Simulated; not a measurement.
Two members of one family (Series GaX3), computed with an electronic-structure code in the gas phase. The two geometries come from different levels. Binding counts from free atoms in the multiplicity of their measured ground term, without zero-point energy. The structures are stationary points that may keep the symmetry of their start.

First: Ga(NH2)3 (singlet, charge 0, PBE0-D4/def2-SVP geometry).

Cartesian coordinates in Å:
```
Ga 0.006 0.010 -0.043
N -0.812 -1.528 -0.562
H -1.817 -1.633 -0.571
H -0.353 -2.428 -0.526
N 1.812 0.050 0.163
H 2.293 0.836 0.581
H 2.370 -0.791 0.220
N -0.957 1.545 0.097
H -1.968 1.549 0.133
H -0.575 2.388 0.507
```

| level | HOMO (eV) | LUMO (eV) | gap (eV) | binding per atom (eV) |
| --- | --- | --- | --- | --- |
| PBE-D4/def2-SVP | -4.80 | -0.22 | 4.58 | 3.40 |
| B97M-V/def2-TZVP | -5.56 | -0.53 | 5.03 | 3.32 |
| PBE0-D4/def2-SVP | -6.32 | 0.65 | 6.96 | 3.32 |
| PBE0-D4/def2-TZVP | -6.65 | 0.21 | 6.87 | 3.33 |
| ωB97M-V/def2-TZVP | -9.05 | 1.74 | 10.78 | 3.36 |

Second: GaMe3 (singlet, charge 0, r2SCAN-D4/def2-SVP geometry).

```xyz
13

Ga    0.004    0.000   -0.008
C    -1.219    1.384   -0.699
H    -0.892    2.411   -0.475
H    -2.226    1.243   -0.271
H    -1.331    1.286   -1.792
C    -0.356   -1.905   -0.367
H    -0.525   -2.441    0.583
H     0.521   -2.381   -0.838
H    -1.230   -2.072   -1.014
C     1.580    0.522    1.058
H     2.207   -0.330    1.362
H     1.259    1.055    1.969
H     2.208    1.230    0.491
```

Estimate how these quantities change from the first to the second (second minus first).


```tsv
level	Δ HOMO (eV)	Δ LUMO (eV)	Δ gap (eV)	Δ binding per atom (eV)
PBE-D4/def2-SVP	-1.33	-1.01	0.31	0.33
B97M-V/def2-TZVP	-0.96	-0.68	0.28	0.35
PBE0-D4/def2-SVP	-1.08	-1.08	0.00	0.39
PBE0-D4/def2-TZVP	-0.79	-0.71	0.09	0.36
ωB97M-V/def2-TZVP	-0.62	-0.60	0.02	0.32
```

Timing: 16 timed runs behind this (inputs of 10 to 13 atoms) took 0.75 to 12 s of wall time each (median 5.8 s), on 4 threads of Arm Neoverse V2. Of these: PBE-D4/def2-SVP single point (2 runs, 10 to 13 atoms), 0.75 to 0.9 s each; r2SCAN-D4/def2-SVP relaxation (13 atoms), 6 s; wB97M-V/def2-TZVP single point (2 runs, 10 to 13 atoms), 6 to 7.5 s each; PBE0-D4/def2-SVP relaxation (10 atoms), 8 s. This isn't a like-for-like benchmark. The hosts were shared, so the times are rough. The program was a development build.
